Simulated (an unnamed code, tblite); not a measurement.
Cost and result up the ladder for dibenziodolium hydroxide (C₁₂H₉IO) (23 atoms). Charge 0, multiplicity 1. Geometry: PBE0-D4/def2-SVP.

The unnamed code on 4 threads of Arm Neoverse V2 on a shared host; xTB runs through tblite. Times are rough, summed over both states, and most runs start from the orbitals of an earlier one. PBE0-D4/def2-SVP serves as the yardstick here, not as an exact answer. The other state is a doublet.

In the def2 sets I takes a core potential; there is no spin–orbit coupling. The xTB rows come from tblite. HOMO above LUMO, or a gap near zero within one spin, warns that the state may not be the lowest or that an electron is smeared out.

Raw xTB energies of ions are shifted by several eV.

```tsv
level	functions	wall time	vertical IE (eV)	difference from PBE0-D4/def2-SVP (eV)	remarks
GFN2-xTB	70	–	12.69	4.50	–
GFN1-xTB	79	–	13.81	5.61	–
PBE-D4/def2-SVP	253	17 s	7.84	-0.36	gap within one spin near zero (+1 doublet)
PBE0-D4/def2-SVP	253	43 s	8.20	0.00	–
```
